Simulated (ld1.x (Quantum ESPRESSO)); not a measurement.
**BLYP TM dataset for Gd (Z = 64), scalar-relativistic all-electron reference.**

Input for ld1.x (Quantum ESPRESSO) 7.5:

```
&input
   title='Gd', zed=64., rel=1, dft='BLYP', iswitch=3,
   config='[Xe] 4f7 5d1 6s1 6p0',
   nld=3, rlderiv=3.10, eminld=-6.0, emaxld=5.0, deld=0.02
 /
 &inputp
   pseudotype=2, tm=.true., lloc=2,
   nlcc=.false.,
   file_pseudopw='Gd.UPF', file_wfcaegen='ae.wfc', file_wfcncgen='nc.wfc', file_beta='beta', file_chi='chi'
 /
3
5S  1  0   2.00   0.00  1.90  1.90  0.0
5P  2  1   6.00   0.00  1.40  1.40  0.0
5D  3  2   1.00   0.00  2.85  2.85  0.0
 &test
   configts(1)='5s2 5p6 5d1 6s1 6p0'
 /
```

Command:

```bash
ld1.x < Gd.in > Gd.out
```

Output (shortened: banner, matrices, multipoles, cross overlaps and the repeated all-electron block are left out):

```
Program LD1 v.7.5
     --------------------------- All-electron run ----------------------------

     Gd
     scalar relativistic calculation

     atomic number is 64.00
     dft =BLYP   lsd =0 sic =0 latt =0  beta=0.20 tr2=1.0E-14
     Exchange-correlation= BLYP
                           (   1   3   1   3   0   0   0)
     mesh =1263 r(mesh) = 101.10069 a.u. xmin = -7.00 dx = 0.01250
     1 Ry =  13.60569312 eV, c = 137.03599908

     n l     nl                  e(Ry)          e(Ha)          e(eV)
     1 0     1S 1( 2.00)     -3683.5451     -1841.7726    -50117.1847
     2 0     2S 1( 2.00)      -608.5846      -304.2923     -8280.2158
     2 1     2P 1( 6.00)      -541.6215      -270.8108     -7369.1363
     3 0     3S 1( 2.00)      -135.2532       -67.6266     -1840.2130
     3 1     3P 1( 6.00)      -114.5140       -57.2570     -1558.0429
     4 0     4S 1( 2.00)       -27.5917       -13.7959      -375.4048
     4 1     4P 1( 6.00)       -20.7559       -10.3780      -282.3986
     3 2     3D 1(10.00)       -87.1401       -43.5700     -1185.6014
     5 0     5S 1( 2.00)        -4.1083        -2.0542       -55.8965
     5 1     5P 1( 6.00)        -2.4542        -1.2271       -33.3910
     4 2     4D 1(10.00)       -11.3037        -5.6518      -153.7945
     4 3     4F 1( 7.00)        -1.0904        -0.5452       -14.8358
     5 2     5D 1( 1.00)        -0.6113        -0.3056        -8.3169
     6 0     6S 1( 1.00)        -0.6826        -0.3413        -9.2870
     6 1     6P 1( 0.00)        -0.4200        -0.2100        -5.7143

     final scf error:  7.7E-15 reached in  31 iterations

     Etot =  -22543.411256 Ry,  -11271.705628 Ha, -306718.735495 eV

     Ekin =   24210.175414 Ry,   12105.087707 Ha,  329396.217136 eV
     Encl =  -54962.395089 Ry,  -27481.197545 Ha, -747801.480891 eV
     Eh   =    8707.175424 Ry,    4353.587712 Ha,  118467.156792 eV
     Exc  =    -498.367005 Ry,    -249.183502 Ha,   -6780.628531 eV

     normalization and overlap integrals

     s(1S/1S) =  1.000000  <r> =   0.0219  <r2> =    0.0007  r(max) =   0.0140
     s(2S/2S) =  1.000000  <r> =   0.0933  <r2> =    0.0103  r(max) =   0.0794
     s(2P/2P) =  1.000000  <r> =   0.0824  <r2> =    0.0083  r(max) =   0.0642
     s(3S/3S) =  1.000000  <r> =   0.2444  <r2> =    0.0682  r(max) =   0.2239
     s(3P/3P) =  1.000000  <r> =   0.2430  <r2> =    0.0684  r(max) =   0.2212
     s(4S/4S) =  1.000000  <r> =   0.5528  <r2> =    0.3449  r(max) =   0.5174
     s(4P/4P) =  1.000000  <r> =   0.5852  <r2> =    0.3894  r(max) =   0.5372
     s(3D/3D) =  1.000000  <r> =   0.2212  <r2> =    0.0575  r(max) =   0.1811
     s(5S/5S) =  1.000000  <r> =   1.3317  <r2> =    1.9953  r(max) =   1.1956
     s(5P/5P) =  1.000000  <r> =   1.5599  <r2> =    2.7647  r(max) =   1.3547
     s(4D/4D) =  1.000000  <r> =   0.6360  <r2> =    0.4692  r(max) =   0.5577
     s(4F/4F) =  1.000000  <r> =   0.8650  <r2> =    0.9847  r(max) =   0.5647
     s(5D/5D) =  1.000000  <r> =   2.5760  <r2> =    7.9212  r(max) =   1.9467
     s(6S/6S) =  1.000000  <r> =   3.6518  <r2> =   14.9935  r(max) =   3.2095
     s(6P/6P) =  1.000000  <r> =   4.6861  <r2> =   24.7498  r(max) =   4.0699

     ------------------------ End of All-electron run ------------------------

     --------------------- Generating NC pseudopotential ---------------------

      Generating local pot.: lloc=2, matching radius rcloc =   2.8500

      Wfc   5S  rcut= 1.899  Using Troullier-Martins method

      Wfc   5P  rcut= 1.407  Using Troullier-Martins method

     ------------------- End of pseudopotential generation -------------------

     Computing logarithmic derivative in   3.11082

       Warning: n=1, l=0 expected 0 nodes, found 1
       Setting wfc to zero for this iteration
       (This warning will only be printed once per wavefunction)

     Message from routine run_pseudo:
     Warning: convergence not achieved
     Computing logarithmic derivative in   3.11082
     Computing the partial wave expansion
     R is outside the sphere for l=    0 j= 0.00
     R is outside the sphere for l=    1 j= 0.00
       no projector for channel:   2

     ---------------------- Testing the pseudopotential ----------------------

     Gd
     scalar relativistic calculation

     atomic number is 64.00   valence charge is 11.00
     dft =BLYP   lsd =0 sic =0 latt =0  beta=0.20 tr2=1.0E-14
     mesh =1263 r(mesh) = 101.10069 xmin = -7.00 dx = 0.01250

     n l     nl             e AE (Ry)        e PS (Ry)    De AE-PS (Ry)
     1 0     5S   1( 2.00)       -4.10832       -4.10832        0.00000
     2 1     5P   1( 6.00)       -2.45420       -2.45421        0.00002
     3 2     5D   1( 1.00)       -0.61128       -0.61128        0.00000
     2 0     6S   1( 1.00)       -0.68258       -0.64196       -0.04062  !
     3 1     6P   1( 0.00)       -0.41999       -0.43384        0.01385  !

     eps = 4.7E-10  iter =201

     Etot =  -22543.411256 Ry,  -11271.705628 Ha, -306718.735495 eV
     Etotps =   -72.422849 Ry,     -36.211424 Ha,    -985.363053 eV

     Ekin =      19.395644 Ry,       9.697822 Ha,     263.891178 eV
     Encl =    -132.618723 Ry,     -66.309362 Ha,   -1804.369648 eV
     Ehrt =      50.809698 Ry,      25.404849 Ha,     691.301159 eV
     Ecxc =      -8.805022 Ry,      -4.402511 Ha,    -119.798427 eV
     Epseu=      -1.204445 Ry,      -0.602223 Ha,     -16.387315 eV

     ---------------------- End of pseudopotential test ----------------------
```

Generation and configuration tests took about 3.7 s on one core of a shared server CPU.
